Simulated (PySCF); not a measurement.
PySCF job for Ni(Cp)2 (C₁₀H₁₀Ni), SMILES [Ni+2].c1cc[cH-]c1.c1cc[cH-]c1 (of its parts, which are bonded in the computed structure), neutral, multiplicity 3, TDA-PBE0/def2-SVP. Coordinates come from a B3LYP-D3(BJ)/def2-SVP optimisation. The multiplicity is an assumed one; no other spin state was optimised. The isomer is the one that the SMILES or the coordinates give; other isomers of the formula were not compared.

```python
import numpy as np
from pyscf import gto, scf, dft, tdscf

mol = gto.M(
    atom='''
    Ni    0.00000000   -0.00000000    0.00000000
    C     0.71240356    0.98053937    1.86190954
    C     1.15269316   -0.37453271    1.86190955
    C    -0.00000000   -1.21201331    1.86190955
    C    -1.15269316   -0.37453271    1.86190955
    C    -0.71240355    0.98053937    1.86190954
    H     1.35236665    1.86137301    1.85049435
    H     2.18817521   -0.71098122    1.85049436
    H    -0.00000000   -2.30078357    1.85049436
    H    -2.18817521   -0.71098122    1.85049435
    H    -1.35236665    1.86137301    1.85049435
    C     0.71240355   -0.98053937   -1.86190954
    C     1.15269316    0.37453271   -1.86190955
    C     0.00000000    1.21201331   -1.86190955
    C    -1.15269316    0.37453271   -1.86190955
    C    -0.71240356   -0.98053937   -1.86190954
    H     1.35236665   -1.86137301   -1.85049435
    H     2.18817521    0.71098122   -1.85049435
    H     0.00000000    2.30078357   -1.85049436
    H    -2.18817521    0.71098122   -1.85049436
    H    -1.35236665   -1.86137301   -1.85049435
    ''',
    basis='def2-SVP',
    charge=0,
    spin=2,
    max_memory=1600,
    verbose=4,
)
mf = dft.UKS(mol, xc='pbe0').density_fit(auxbasis='def2-universal-jkfit')
mf.grids.level = 3
mf.conv_tol = 1e-9
mf.max_cycle = 100
mf.kernel()
fine, coarse = mf.grids, dft.Grids(mol).set(level=1).build(with_non0tab=True)
for _ in range(3):  # follow internal instabilities
    mf.grids = coarse
    mo, _, stable, _ = mf.stability(return_status=True, nroots=4)
    mf.grids = fine
    if stable:
        break
    mf.kernel(mf.make_rdm1(mo, mf.mo_occ))
mf.grids = dft.Grids(mol).set(level=1).build(with_non0tab=True)  # coarser grid for the response kernel
td = tdscf.TDA(mf)
td.nstates = 6
td.conv_tol = 1e-4
td.positive_eig_threshold = 1e-6
td.kernel(x0=td.get_init_guess(mf, 11))
td.analyze()
```

It prints:

```
PySCF version 2.14.0

[INPUT] verbose = 4
[INPUT] num. atoms = 21
[INPUT] num. electrons = 98
[INPUT] charge = 0
[INPUT] spin (= nelec alpha-beta = 2S) = 2
[INPUT] symmetry False subgroup None
[INPUT] Mole.unit = angstrom
[INPUT] Symbol           X                Y                Z      unit          X                Y                Z       unit  Magmom
[INPUT]  1 Ni     0.000000000000   0.000000000000   0.000000000000 AA    0.000000000000   0.000000000000   0.000000000000 Bohr   0.0
[INPUT]  2 C      0.712403560000   0.980539370000   1.861909540000 AA    1.346247618565   1.852950863654   3.518499099315 Bohr   0.0
[INPUT]  3 C      1.152693160000  -0.374532710000   1.861909550000 AA    2.178274378059  -0.707764246591   3.518499118212 Bohr   0.0
[INPUT]  4 C      0.000000000000  -1.212013310000   1.861909550000 AA    0.000000000000  -2.290373215228   3.518499118212 Bohr   0.0
[INPUT]  5 C     -1.152693160000  -0.374532710000   1.861909550000 AA   -2.178274378059  -0.707764246591   3.518499118212 Bohr   0.0
[INPUT]  6 C     -0.712403550000   0.980539370000   1.861909540000 AA   -1.346247599668   1.852950863654   3.518499099315 Bohr   0.0
[INPUT]  7 H      1.352366650000   1.861373010000   1.850494350000 AA    2.555602588496   3.517485204557   3.496927516555 Bohr   0.0
[INPUT]  8 H      2.188175210000  -0.710981220000   1.850494360000 AA    4.135051859463  -1.343559785509   3.496927535452 Bohr   0.0
[INPUT]  9 H      0.000000000000  -2.300783570000   1.850494360000 AA    0.000000000000  -4.347850819199   3.496927535452 Bohr   0.0
[INPUT] 10 H     -2.188175210000  -0.710981220000   1.850494350000 AA   -4.135051859463  -1.343559785509   3.496927516555 Bohr   0.0
[INPUT] 11 H     -1.352366650000   1.861373010000   1.850494350000 AA   -2.555602588496   3.517485204557   3.496927516555 Bohr   0.0
[INPUT] 12 C      0.712403550000  -0.980539370000  -1.861909540000 AA    1.346247599668  -1.852950863654  -3.518499099315 Bohr   0.0
[INPUT] 13 C      1.152693160000   0.374532710000  -1.861909550000 AA    2.178274378059   0.707764246591  -3.518499118212 Bohr   0.0
[INPUT] 14 C      0.000000000000   1.212013310000  -1.861909550000 AA    0.000000000000   2.290373215228  -3.518499118212 Bohr   0.0
[INPUT] 15 C     -1.152693160000   0.374532710000  -1.861909550000 AA   -2.178274378059   0.707764246591  -3.518499118212 Bohr   0.0
[INPUT] 16 C     -0.712403560000  -0.980539370000  -1.861909540000 AA   -1.346247618565  -1.852950863654  -3.518499099315 Bohr   0.0
[INPUT] 17 H      1.352366650000  -1.861373010000  -1.850494350000 AA    2.555602588496  -3.517485204557  -3.496927516555 Bohr   0.0
[INPUT] 18 H      2.188175210000   0.710981220000  -1.850494350000 AA    4.135051859463   1.343559785509  -3.496927516555 Bohr   0.0
[INPUT] 19 H      0.000000000000   2.300783570000  -1.850494360000 AA    0.000000000000   4.347850819199  -3.496927535452 Bohr   0.0
[INPUT] 20 H     -2.188175210000   0.710981220000  -1.850494360000 AA   -4.135051859463   1.343559785509  -3.496927535452 Bohr   0.0
[INPUT] 21 H     -1.352366650000  -1.861373010000  -1.850494350000 AA   -2.555602588496  -3.517485204557  -3.496927516555 Bohr   0.0

nuclear repulsion = 901.38483495072
number of shells = 101
number of NR pGTOs = 383
number of NR cGTOs = 221
basis = def2-SVP
ecp = {}


[settings echo left out]
init E= -1894.97782446965
  alpha nocc = 50  HOMO = 0.0118158142905678  LUMO = 0.0492620783171693

WARN: beta  nocc = 48  HOMO -0.0104760106809134 >= LUMO -0.010475299061053


WARN: HOMO 0.0118158142905678 >= LUMO -0.010475299061053

cycle= 1 E= -1867.85859679399  delta_E= 27.1  |g|=    5  |ddm|=  8.4
  alpha nocc = 50  HOMO = -0.46187745856309  LUMO = -0.451778725473723

WARN: beta  nocc = 48  HOMO -0.483838066122441 >= LUMO -0.48298328954372


WARN: HOMO -0.46187745856309 >= LUMO -0.48298328954372

cycle= 2 E= -1818.69640497211  delta_E= 49.2  |g|= 8.85  |ddm|= 85.6
  alpha nocc = 50  HOMO = -0.252371072698967  LUMO = -0.195238645163368
  beta  nocc = 48  HOMO = -0.311315118627298  LUMO = -0.245808804541195
  HOMO = -0.252371072699  LUMO = -0.245808804541  gap/eV = 0.17857
cycle= 3 E= -1885.84602146051  delta_E= -67.1  |g|= 3.91  |ddm|= 83.1
  alpha nocc = 50  HOMO = -0.234086729568547  LUMO = 0.00365630058463395
  beta  nocc = 48  HOMO = -0.267810068397547  LUMO = -0.190034859010125
  HOMO = -0.234086729569  LUMO = -0.19003485901  gap/eV = 1.19871
cycle= 4 E= -1892.61603260519  delta_E= -6.77  |g|= 2.06  |ddm|= 6.83
  alpha nocc = 50  HOMO = -0.197834715535093  LUMO = 0.0457567280137985
  beta  nocc = 48  HOMO = -0.209958344223093  LUMO = -0.131808746776067
  HOMO = -0.197834715535  LUMO = -0.131808746776  gap/eV = 1.79666
cycle= 5 E= -1892.83489496143  delta_E= -0.219  |g|= 1.98  |ddm|= 1.58
  alpha nocc = 50  HOMO = -0.212395998961169  LUMO = 0.0425432924163713
  beta  nocc = 48  HOMO = -0.234400886163097  LUMO = -0.140937180583185
  HOMO = -0.212395998961  LUMO = -0.140937180583  gap/eV = 1.94449
cycle= 6 E= -1893.15994717281  delta_E= -0.325  |g|= 1.78  |ddm|= 0.575
  alpha nocc = 50  HOMO = -0.226697717258055  LUMO = 0.0271268331403421
  beta  nocc = 48  HOMO = -0.259995924820901  LUMO = -0.148650230116573
  HOMO = -0.226697717258  LUMO = -0.148650230117  gap/eV = 2.12378
cycle= 7 E= -1893.68015578712  delta_E= -0.52  |g|= 1.23  |ddm|= 0.777
  alpha nocc = 50  HOMO = -0.177104103197963  LUMO = 0.0512736888598431
  beta  nocc = 48  HOMO = -0.220828078886336  LUMO = -0.0617941734875355
  HOMO = -0.177104103198  LUMO = -0.0617941734875  gap/eV = 3.13774
cycle= 8 E= -1894.11318304433  delta_E= -0.433  |g|= 0.592  |ddm|= 1.01
  alpha nocc = 50  HOMO = -0.222682004801101  LUMO = 0.0388377524762132
  beta  nocc = 48  HOMO = -0.267765563169263  LUMO = -0.09291302141597
  HOMO = -0.222682004801  LUMO = -0.092913021416  gap/eV = 3.53119
cycle= 9 E= -1894.18169465332  delta_E= -0.0685  |g|= 0.45  |ddm|= 0.405
  alpha nocc = 50  HOMO = -0.191721772411754  LUMO = 0.0426899463140602
  beta  nocc = 48  HOMO = -0.249283458544136  LUMO = -0.0239191778202544
  HOMO = -0.191721772412  LUMO = -0.0239191778203  gap/eV = 4.56614
cycle= 10 E= -1894.24606127244  delta_E= -0.0644  |g|= 0.0717  |ddm|= 0.762
  alpha nocc = 50  HOMO = -0.198769372553898  LUMO = 0.0430197201109515
  beta  nocc = 48  HOMO = -0.253170349671861  LUMO = -0.0452723512549435
  HOMO = -0.198769372554  LUMO = -0.0452723512549  gap/eV = 4.17687
cycle= 11 E= -1894.24762180357  delta_E= -0.00156  |g|= 0.0319  |ddm|= 0.311
  alpha nocc = 50  HOMO = -0.198506676807555  LUMO = 0.042735554600358
  beta  nocc = 48  HOMO = -0.253661918748526  LUMO = -0.043172013148064
  HOMO = -0.198506676808  LUMO = -0.0431720131481  gap/eV = 4.22687
cycle= 12 E= -1894.24792403098  delta_E= -0.000302  |g|= 0.00598  |ddm|= 0.034
  alpha nocc = 50  HOMO = -0.198241562554454  LUMO = 0.0428075925395248
  beta  nocc = 48  HOMO = -0.253512034864146  LUMO = -0.0425802366757115
  HOMO = -0.198241562554  LUMO = -0.0425802366757  gap/eV = 4.23576
cycle= 13 E= -1894.24793662496  delta_E= -1.26e-05  |g|= 0.00173  |ddm|= 0.00808
  alpha nocc = 50  HOMO = -0.198146925586861  LUMO = 0.0428385238651607
  beta  nocc = 48  HOMO = -0.253471223894683  LUMO = -0.0425525889882656
  HOMO = -0.198146925587  LUMO = -0.0425525889883  gap/eV = 4.23394
cycle= 14 E= -1894.24793793311  delta_E= -1.31e-06  |g|= 0.000445  |ddm|= 0.00441
  alpha nocc = 50  HOMO = -0.198158177376977  LUMO = 0.0428297245423748
  beta  nocc = 48  HOMO = -0.253488861657949  LUMO = -0.0425763318776444
  HOMO = -0.198158177377  LUMO = -0.0425763318776  gap/eV = 4.23360
cycle= 15 E= -1894.24793805988  delta_E= -1.27e-07  |g|= 0.000148  |ddm|= 0.00172
  alpha nocc = 50  HOMO = -0.198155925362872  LUMO = 0.0428287434598609
  beta  nocc = 48  HOMO = -0.253487961667518  LUMO = -0.0425907420543738
  HOMO = -0.198155925363  LUMO = -0.0425907420544  gap/eV = 4.23314
cycle= 16 E= -1894.24793809362  delta_E= -3.37e-08  |g|= 8.78e-05  |ddm|= 0.000766
  alpha nocc = 50  HOMO = -0.198152060841893  LUMO = 0.0428296162947284
  beta  nocc = 48  HOMO = -0.253484186852324  LUMO = -0.0425892198477968
  HOMO = -0.198152060842  LUMO = -0.0425892198478  gap/eV = 4.23308
cycle= 17 E= -1894.24793811038  delta_E= -1.68e-08  |g|= 4.45e-05  |ddm|= 0.000454
  alpha nocc = 50  HOMO = -0.198148974523366  LUMO = 0.0428307641352283
  beta  nocc = 48  HOMO = -0.25348083559182  LUMO = -0.0425838700610002
  HOMO = -0.198148974523  LUMO = -0.042583870061  gap/eV = 4.23314
cycle= 18 E= -1894.24793811752  delta_E= -7.15e-09  |g|= 3.89e-05  |ddm|= 0.000234
  alpha nocc = 50  HOMO = -0.198149612481781  LUMO = 0.0428303332518372
  beta  nocc = 48  HOMO = -0.253480486033492  LUMO = -0.0425846538501309
  HOMO = -0.198149612482  LUMO = -0.0425846538501  gap/eV = 4.23314
cycle= 19 E= -1894.2479381241  delta_E= -6.58e-09  |g|= 2.14e-05  |ddm|= 0.000284
  alpha nocc = 50  HOMO = -0.198151644554542  LUMO = 0.042829589385005
  beta  nocc = 48  HOMO = -0.253482693022565  LUMO = -0.0425873351395644
  HOMO = -0.198151644555  LUMO = -0.0425873351396  gap/eV = 4.23312
cycle= 20 E= -1894.2479381257  delta_E= -1.6e-09  |g|= 1.31e-05  |ddm|= 0.000138
  alpha nocc = 50  HOMO = -0.198151154710824  LUMO = 0.0428299952663815
  beta  nocc = 48  HOMO = -0.253482002634543  LUMO = -0.0425860841411745
  HOMO = -0.198151154711  LUMO = -0.0425860841412  gap/eV = 4.23314
cycle= 21 E= -1894.24793812621  delta_E= -5.05e-10  |g|= 6.12e-06  |ddm|= 0.00011
  alpha nocc = 50  HOMO = -0.198151074378453  LUMO = 0.0428298155653319
  beta  nocc = 48  HOMO = -0.253482635876261  LUMO = -0.0425847224276623
  HOMO = -0.198151074378  LUMO = -0.0425847224277  gap/eV = 4.23318
Extra cycle  E= -1894.24793812614  delta_E= 7.37e-11  |g|= 1.81e-05  |ddm|= 4e-05
converged SCF energy = -1894.24793812614  <S^2> = 2.0082627  2S+1 = 3.0055034
tot grids = 83960
uhf_internal: lowest eigs of H = [0.08133888 0.0813461  0.12877637 0.12879878]
<class 'pyscf.df.df_jk.DFUKS'> wavefunction is stable in the internal stability analysis
tot grids = 83960
Overwritten attributes  positive_eig_threshold  of <class 'pyscf.tdscf.uks.TDA'>


******** <class 'pyscf.tdscf.uks.TDA'> for <class 'pyscf.df.df_jk.DFUKS'> ********
nstates = 6
deg_eia_thresh = 1.000e-03
wfnsym = None
conv_tol = 0.0001
eigh lindep = 1e-12
eigh level_shift = 0
eigh max_cycle = 100


Excitation energies (eV)
[1.65927456 1.65928099 1.98111498 1.98113554 2.77298434 2.77299805]

** Excitation energies and oscillator strengths **
Excited State   1:      1.65927 eV    747.22 nm  f=0.0000
      43b ->   49b      0.70193
      44b ->   50b     -0.70609
Excited State   2:      1.65928 eV    747.22 nm  f=0.0000
      43b ->   50b      0.70190
      44b ->   49b      0.70612
Excited State   3:      1.98111 eV    625.83 nm  f=0.0000
      42b ->   49b     -0.66195
      43b ->   50b      0.52748
      44b ->   49b     -0.52112
Excited State   4:      1.98114 eV    625.82 nm  f=0.0000
      42b ->   50b      0.66196
      43b ->   49b     -0.52743
      44b ->   50b     -0.52115
Excited State   5:      2.77298 eV    447.11 nm  f=0.0000
      42b ->   50b     -0.73913
      43b ->   49b     -0.46913
      44b ->   50b     -0.46991
Excited State   6:      2.77300 eV    447.11 nm  f=0.0000
      42b ->   49b      0.73914
      43b ->   50b      0.46913
      44b ->   49b     -0.46990

** Transition electric dipole moments (AU) **
state          X           Y           Z        Dip. S.      Osc.
  1        -0.0000     -0.0000      0.0000      0.0000      0.0000
  2        -0.0000      0.0000     -0.0000      0.0000      0.0000
  3         0.0000     -0.0000      0.0000      0.0000      0.0000
  4         0.0000      0.0000     -0.0000      0.0000      0.0000
  5        -0.0000     -0.0000     -0.0000      0.0000      0.0000
  6        -0.0000      0.0000      0.0000      0.0000      0.0000

** Transition velocity dipole moments (imaginary part, AU) **
state          X           Y           Z        Dip. S.      Osc.
  1        -0.0000     -0.0000      0.0000      0.0000      0.0000
  2        -0.0000      0.0000     -0.0000      0.0000      0.0000
  3         0.0000     -0.0000     -0.0000      0.0000      0.0000
  4         0.0000      0.0000      0.0000      0.0000      0.0000
  5        -0.0000     -0.0000     -0.0000      0.0000      0.0000
  6        -0.0000      0.0000      0.0000      0.0000      0.0000

** Transition magnetic dipole moments (imaginary part, AU) **
state          X           Y           Z
  1        -0.0000     -0.0065      0.0000
  2         0.0066     -0.0000     -0.0000
  3        -1.4209      0.0006     -0.0000
  4        -0.0006     -1.4209     -0.0000
  5         0.0001      0.2574      0.0000
  6         0.2574     -0.0001      0.0000
```

The run converged.

Cost: very roughly 15 core-minutes.
